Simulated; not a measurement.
CaO (SMILES [O]=[Ca]), singlet, geometry from GFN2-xTB (such geometries of metal compounds can be far from the true shape).

Here is a job for the program.
Input:
```yaml
crystal:
  periodic: [false, false, false]
  atoms:
    - {symbol: Ca, position_ang: [-0.00000000, -0.00000000, -0.52724852]}
    - {symbol: O, position_ang: [0.00000000, 0.00000000, 1.31812130]}
basis:
  gaussian:
    orbitals: def2-SVPD
hamiltonian:
  xc: {name: SVWN5}
```

Problem. What is the computed number of basis functions (SVWN5/def2-SVPD)?

Solution. 50

Problem. Give the total energy at the level SVWN5/def2-SVPD.

Solution. -750.2896 Eh
